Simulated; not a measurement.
`CB([SiH3])Br` and `CB(S)Br` differ in one atom or group.

PBE0-D4/def2-TZVP geometries, multiplicity 1. Each molecule was computed in one conformer, which needn't be the lowest.

Scalar relativity is left out up to krypton. Spin–orbit coupling is left out; it splits and shifts lone-pair levels of the heavy atoms by tenths of an eV.

```
                                                                                  property  `CB([SiH3])Br`
                                          size of the dipole moment (B3LYP/def2-TZVPP) / D            1.40
                                                       LUMO energy (B3LYP/def2-TZVPP) / eV           -2.09
                                                      HOMO–LUMO gap (PBE0/def2-TZVPP) / eV            5.74
                                                     LUMO energy (ωB97M-V/def2-TZVPP) / eV            0.05
ideal-gas entropy at 298 K and 1 bar (rigid rotor, harmonic PBE0-D4/def2-TZVP) / J/(mol·K)             367
                                                     HOMO–LUMO gap (B3LYP/def2-TZVPP) / eV            5.38
```

What does the change do to each property? (An estimate is asked.)

Computed: 
```json
{"property": "size of the dipole moment (B3LYP/def2-TZVPP) / D", "`CB(S)Br`": "2.16", "shift": "0.76"}
{"property": "LUMO energy (B3LYP/def2-TZVPP) / eV", "`CB(S)Br`": "-1.18", "shift": "0.91"}
{"property": "HOMO–LUMO gap (PBE0/def2-TZVPP) / eV", "`CB(S)Br`": "6.97", "shift": "1.23"}
{"property": "LUMO energy (ωB97M-V/def2-TZVPP) / eV", "`CB(S)Br`": "1.02", "shift": "0.97"}
{"property": "ideal-gas entropy at 298 K and 1 bar (rigid rotor, harmonic PBE0-D4/def2-TZVP) / J/(mol·K)", "`CB(S)Br`": "332", "shift": "-35"}
{"property": "HOMO–LUMO gap (B3LYP/def2-TZVPP) / eV", "`CB(S)Br`": "6.55", "shift": "1.17"}
```

With PBE0 the HOMO falls by 0.31 eV and the LUMO rises by 0.93 eV, so the gap widens by about 1.24 eV. PBE moves the HOMO by -0.33 eV and ωB97M-V by -0.30 eV. The zero-point energy changes by -36.3 kJ/mol with -6 modes. Dipoles are sizes alone; their direction can turn. Modes under 60 cm⁻¹, often nearly free rotors, make the harmonic entropy too high.

Positive LUMOs are unbound, so they and the gaps depend on the basis.

B3LYP here is the variant with VWN-RPA as its local correlation; programs differ in this.

Wall-clock times of runs on species here (8 to 10 atoms): PBE0-D4/def2-TZVPP single point (2 runs), 1.1 to 5.5 s each on 2 to 4 threads; B97M-V/def2-TZVPP single point (2 runs), 2.6 to 13 s each on 2 to 4 threads; wB97M-V/def2-TZVPP single point (2 runs), 3.5 to 15 s each on 2 to 4 threads; PBE0-D4/def2-TZVP relaxation (2 runs), 32 to 38 s each on 2 to 4 threads, plus one NVIDIA H100 GPU for one of the runs; PBE0-D4/def2-TZVP vibrational analysis (2 runs), 50 to 71 s each on 2 to 4 threads, plus one NVIDIA H100 GPU for one of the runs. They ran on AMD EPYC 7R13 or AMD EPYC 9R45. The hosts and some GPUs were shared, and the program was a development build.
